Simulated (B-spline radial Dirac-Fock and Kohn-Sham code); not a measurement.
## Pu: M4-N45N45 lines in intermediate coupling

System: the free plutonium atom in the configuration [Rn] 5f5 6d1 7s2 (not the ground configuration).

These are calculated numbers from a radial B-spline solver; the model is relaxed Dirac-Fock hole states (ΔSCF) with Breit and QED corrections and a finite nucleus. The two-hole levels come from diagonalising the Coulomb interaction among the jj configurations; intensities are independent-particle Coulomb rates. Kinetic energies are from the vacuum level. Correlation energy is missing from these numbers. Open outer shells are spectators and are not coupled to the holes.

```
kinetic energy (eV)  J  leading jj holes (weight)  leading LS term (weight)  intensity (%)
             2213.3  0                N4N4 (0.99)                ³P0 (0.51)            8.4
             2225.5  2                N4N4 (1.00)                ³F2 (0.62)           25.6
             2268.3  4                N4N5 (1.00)                ¹G4 (0.85)           28.9
             2269.1  1                N4N5 (1.00)                ³P1 (1.00)            8.9
             2271.3  2                N4N5 (1.00)                ³P2 (0.51)           13.2
             2276.1  3                N4N5 (1.00)                ³F3 (1.00)           14.4
             2308.3  0                N5N5 (0.99)                ¹S0 (0.51)            0.0
             2318.4  2                N5N5 (1.00)                ¹D2 (0.49)            0.4
             2322.7  4                N5N5 (1.00)                ³F4 (0.85)            0.1
```

The strongest line, by its leading LS label ¹G4, lies at 2268.3 eV. The mean weight of the leading component is 1.00 in jj and 0.70 in LS coupling, so jj labels describe these levels better.
